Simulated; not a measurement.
Consider the formal exchange of groups at the Si–O bond: `[NH2][GaH][O][SiH2]O` + `CSC(C)F` → `CS[SiH2]O` + `CC(F)[O][GaH][NH2]`.

Program: an electronic-structure code. Geometries: PBE0-D4/def2-TZVP. ΔE: electronic, gas phase. CBS: MP2 limit from def2 TZ/QZ plus the TZ coupled-cluster correction, frozen cores. DFT in def2-TZVPP. For Ga outer-core shells are correlated without core-valence functions, which leaves a few kJ/mol of doubt a bond. Scalar relativity is left out up to krypton. One conformer a species, not always the lowest.

```
               species  r2SCAN-D4 energy (Eh)
`[NH2][GaH][O][SiH2]O`            -2423.27289
             `CSC(C)F`             -616.52749
           `CS[SiH2]O`             -804.65584
  `CC(F)[O][GaH][NH2]`            -2235.12250
```

Q: Work out ΔE.

A: ΔE = (-804.65584) + (-2235.12250) − (-2423.27289) − (-616.52749) = 0.02204 Eh = +57.9 kJ/mol. CCSD(T)/CBS gives +65.9 kJ/mol.

Largest T1 diagnostic among the species: 0.014.

The D4 term adds +3.2 kJ/mol with B3LYP and +1.8 kJ/mol with PBE0; it sums over pairs of atoms, weighted by their polarisabilities, and B3LYP, whose exchange is more repulsive, gets the larger term.

B3LYP here is the variant with VWN-RPA as its local correlation; programs differ in this.

Wall-clock times of runs on species here: PBE0-D4/def2-TZVP vibrational analysis (2 runs), 1.9 to 3 min each. They ran on 2 threads of AMD EPYC 7R13 or Arm Neoverse V1, plus one NVIDIA H100 GPU for one of the runs. Shared hosts and GPUs; development build.
